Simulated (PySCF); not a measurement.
Below is a simulated gas-phase C 1s photoelectron spectrum of `CCCO[SiH2]Br`.

Every computed line was given a Gaussian of 1.0 eV full width at half maximum and an area set by the number of equivalent atoms; the highest printed point is 100. Theory: delta-SCF UKS SCAN, pcX-2 on the ionised atom, pcseg-1 elsewhere, spin-free X2C in PySCF 2.14.0.

binding energy (eV), intensity and a bar:
```
    289.3          0 
    289.4          1 
    289.5          1 
    289.6          2 #
    289.7          4 #
    289.8          7 ##
    289.9         11 ###
    290.0         18 #####
    290.1         27 ########
    290.2         39 ############
    290.3         52 ################
    290.4         66 ####################
    290.5         79 ########################
    290.6         91 ###########################
    290.7         98 #############################
    290.8        100 ##############################
    290.9         97 #############################
    291.0         89 ###########################
    291.1         78 #######################
    291.2         65 ###################
    291.3         52 ################
    291.4         41 ############
    291.5         33 ##########
    291.6         28 ########
    291.7         28 ########
    291.8         30 #########
    291.9         34 ##########
    292.0         40 ############
    292.1         45 #############
    292.2         49 ###############
    292.3         50 ###############
    292.4         50 ###############
    292.5         46 ##############
    292.6         41 ############
    292.7         34 ##########
    292.8         27 ########
    292.9         20 ######
    293.0         14 ####
    293.1          9 ###
    293.2          6 ##
    293.3          4 #
    293.4          2 #
    293.5          1 
    293.6          1 
    293.7          0 
    293.8          0
```

Q: Count the maxima, the lines and the sites behind this envelope.

A: The curve has 2 maxima (at 290.8 and 292.3 eV). Under it lie 3 lines from 3 inequivalent carbon sites. At this width some lines have no maximum of their own.

Q: Decompose the envelope and assign each component. Numbering: `[CH3:1][CH2:2][CH2:3][O:4][SiH2:5][Br:6]`.

A: 
```json
{"position (eV)": "290.74", "relative area": "1", "line": "C 1s", "atoms": "C2", "environment": "chain CH2 carbon"}
{"position (eV)": "290.84", "relative area": "1", "line": "C 1s", "atoms": "C1", "environment": "methyl carbon"}
{"position (eV)": "292.32", "relative area": "1", "line": "C 1s", "atoms": "C3", "environment": "sp3 carbon bound to oxygen"}
```

The listed C 1s values span 1.58 eV, from C2 (bonded to 2 C and 2 H) to C3 (bonded to O, C and 2 H). The widest gap between neighbouring values is 1.48 eV, between 290.84 and 292.32 eV.

No satellites, vibrations or lifetime broadening are included. Geometry: PBE0-D3(BJ)/def2-SVP, one conformer, isolated molecule.

Conformer computed: `[CH3:1][CH2:2][CH2:3][O:4][SiH2:5][Br:6]`: C1–C2–C3–O4 180°, C2–C3–O4–Si5 169°, C3–O4–Si5–Br6 -56°.

Run time: the PySCF run behind this (15 atoms in its input) took 59 s (wall time) on one thread (processor not recorded).
